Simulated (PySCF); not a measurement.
Stepwise substitution at one centre (B H-OH). Gas-phase values, no solvent. One relaxed conformer stands for each flexible species; it need not be the lowest. Boric acid (`OB(O)O`) is here in a polar conformer (dipole 3.0 D), not in its lowest one, which is planar with threefold symmetry and has no dipole. Strings in code marks are SMILES.

The HOMO–LUMO gap from two functionals at the same geometries (PBE0-D4/def2-TZVP), both in PySCF: PBE-D3(BJ)/def2-TZVP and PBE0-D4/def2-TZVP. 

| species | PBE-D3(BJ)/def2-TZVP (eV) |
|---|---|
| 0 of 3 H replaced by OH (`B`) | 5.42 |
| 1 of 3 H replaced by OH (`BO`) | 5.94 |
| 2 of 3 H replaced by OH | 7.69 |
| 3 of 3 H replaced by OH (`OB(O)O`) | 6.70 |

Question: What does PBE0-D4/def2-TZVP give for each?

Answer: 
- 0 of 3 H replaced by OH (`B`): 7.97
- 1 of 3 H replaced by OH (`BO`): 8.45
- 2 of 3 H replaced by OH: 10.33
- 3 of 3 H replaced by OH (`OB(O)O`): 9.31
Over these rows, PBE minus PBE0-D4: mean -2.58 eV, from -2.64 eV to -2.52 eV.
With two and three OH groups, the PBE0 LUMO lies above zero (0.93 and 0.14 eV): it is not a bound level, and its place depends on the basis, which has no diffuse functions here. These gaps would shrink in a more diffuse basis, so the differences between species are partly the basis set's.
